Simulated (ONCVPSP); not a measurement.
# Pseudopotential generation for Cm (Z = 96): ONCV, PBEsol, fully relativistic.

ONCVPSP 4.0.1 input, shortened (lines: element, Z, core and valence counts, functional; n l f; lmax; l rc ep ncon nbas qcut; lloc lpopt rc5 dvloc0; l nproj debl; icmod fcfact rcfact), PBEsol, fully relativistic:

```
  Cm 96.00   13    5  -116133      upf
    1    0    2.00
    2    0    2.00
    2    1    6.00
    3    0    2.00
    3    1    6.00
    3    2   10.00
    4    0    2.00
    4    1    6.00
    4    2   10.00
    4    3   14.00
    5    0    2.00
    5    1    6.00
    5    2   10.00
    5    3    7.00
    6    0    2.00
    6    1    6.00
    6    2    1.00
    7    0    2.00
    3
    0    1.85    0.00    4    8    6.90
    1    2.65    0.00    4    9    5.20
    2    3.70    0.00    4    8    3.60
    3    1.30    0.00    4    8   11.40
    4    4    1.00    3.00
    0    2    3.70
    1    3    0.70
    2    2    1.10
    3    1    0.40
    1    0.45    0.00
```

Open shells are filled in proportion to 2j + 1.

(1) Is a potential produced?

## Answers

(1) No. ONCVPSP 4.0.1 stopped with "ERROR pspot: first pseudo wave function has node, program will stop": the optimised pseudo-wave of the first projector has a node, so the radial equation cannot be inverted for a potential. It happened in the s channel.

The ONCVPSP run behind this lasted 0.27 s of wall time on one thread (processor not recorded).
